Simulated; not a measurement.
Consider the ligand exchange at the Al–C bond: `[AlH2][CH2][SiH2]CCl` + `C[NH][AlH2]` → `C[N]([AlH2])[AlH2]` + `C[SiH2]CCl`.

Computed with an electronic-structure code on PBE0-D4/def2-TZVP structures; ΔE is electronic, products minus reactants. CCSD(T)/CBS adds triple-zeta CCSD(T) − MP2 to the extrapolated MP2 energy (def2 sets, frozen cores). DFT in def2-TZVPP. One conformer a species, not always the lowest.

```csv
level,ΔE (kJ/mol)
PBE-QIDH,-71.1
RPA@PBE/def2-TZVPP,-74.8
```

Q: What does CCSD(T)/CBS give? (Best estimate.)

A: The calculation gave: -73.0 kJ/mol. The listed levels differ from it by 1.9, -1.8 kJ/mol.

Largest T1 diagnostic among the species: 0.012.

Leaving LDA and LC-ωPBE aside and taking each functional with its dispersion term where it has one, the values, not all of them listed here, spread over 7.3 kJ/mol, from BHLYP-D4 to HSE06-D4. At CCSD(T), def2-SVP lies −4.1 kJ/mol from the extrapolated value and def2-TZVPP −1.7 kJ/mol.

CCSD(T)/CBS has its own doubt, a few kJ/mol and more with outer-core shells, so smaller differences from it don't rank the levels.

Wall times of runs on species here (9 to 13 atoms): HSE06-D4/def2-TZVPP single point, 2.8 s on 2 threads; CCSD(T)/def2-TZVPP single point (4 runs), 20 s to 9.6 min each on 2 to 4 threads. They ran on various AMD EPYC and Arm Neoverse processors (where recorded). Some hosts were shared, and the program was a development build.
